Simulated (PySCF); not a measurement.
Li$_{2}$, singlet, geometry from GFN2-xTB (such geometries of metal compounds can be far from the true shape).

Here is a job for PySCF.
```python
from pyscf import gto, scf, dft

mol = gto.Mole()
mol.atom = '''
    Li   -0.00000000   -0.00000000   -1.14955728
    Li    0.00000000    0.00000000    1.14955728
'''
mol.basis = 'cc-pvtz'
mol.verbose = 5
mol.build()

mf = dft.RKS(mol)
mf.xc = 'pbe0'
mf.kernel()
```

Question: Predict the HOMO-LUMO gap from PBE0/cc-pVTZ run with PySCF.

Answer: 2.73 eV

Question: Give the nuclear repulsion energy at this geometry.

Answer: 2.0715 Eh

Question: Predict the number of basis functions from PBE0/cc-pVTZ.

Answer: 60
